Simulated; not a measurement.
Reactions of FGeH4In (`[F][InH][GeH3]`).

Program: an electronic-structure code. Geometries: PBE0-D4/def2-TZVP. ΔE: electronic, gas phase. CCSD(T)/CBS is the MP2 limit (def2-TZVPP, def2-QZVPP) plus CCSD(T) − MP2 in def2-TZVPP, frozen cores. This one scheme is used for every species. Elements past krypton have def2 core potentials. For Ga, Ge, I, In, Se outer-core shells are correlated without core-valence functions, which leaves a few kJ/mol of doubt a bond. Scalar relativity is left out up to krypton. Each species was taken in one conformer, which may not be the lowest.

| reaction | CCSD(T)/CBS(def2) (kJ/mol) |
| --- | --- |
| `[F][InH][GeH3]` + `C1=CN1` → `[GeH3][N]1C=C1` + `[F][InH2]` | 73 |
| `[F][InH][GeH3]` + H₂Se → `[F][InH][SeH]` + GeH₄ | -59 |
| `[F][InH][GeH3]` + H₂O → `[OH][InH][F]` + GeH₄ | ? |
| `[F][InH][GeH3]` + `O=CO` → `O=C[O][GeH3]` + `[F][InH2]` | ? |
| `[F][InH][GeH3]` + `NBS` → `NB[S][GeH3]` + `[F][InH2]` | 14 |
| `[F][InH][GeH3]` + `NB(O)Cl` → `NB(Cl)[O][GeH3]` + `[F][InH2]` | 42 |
| `[F][InH][GeH3]` + HI → `[F][InH][I]` + GeH₄ | ? |
| `[F][InH][GeH3]` + `C#C[SiH3]` → `C#C[SiH2][GeH3]` + `[F][InH2]` | 41 |
| `[F][InH][GeH3]` + `O[BH][GaH2]` → `O[BH][GaH][GeH3]` + `[F][InH2]` | 14 |
| `[F][InH][GeH3]` + `CF` → `F[CH2][InH][F]` + GeH₄ | 92 |

Problem. Fill in the missing values. (An estimate is asked.)

Solution. The program gave: `[F][InH][GeH3]` + H₂O → `[OH][InH][F]` + GeH₄: +30.3 kJ/mol; `[F][InH][GeH3]` + `O=CO` → `O=C[O][GeH3]` + `[F][InH2]`: +25.5 kJ/mol; `[F][InH][GeH3]` + HI → `[F][InH][I]` + GeH₄: -91.2 kJ/mol.

Largest T1 diagnostic: 0.017, for `[OH][InH][F]`.

Wall-clock times of runs on species here (2 to 10 atoms): PBE0-D4/def2-TZVPP single point (23 runs), 0.2 to 7.5 s each; PBE0-D4/def2-TZVP vibrational analysis (22 runs), 0.8 s to 3.1 min each. They ran on 2 to 4 threads of various AMD EPYC, Arm Neoverse and Intel Xeon processors (where recorded). Some hosts were shared, and the program was a development build.
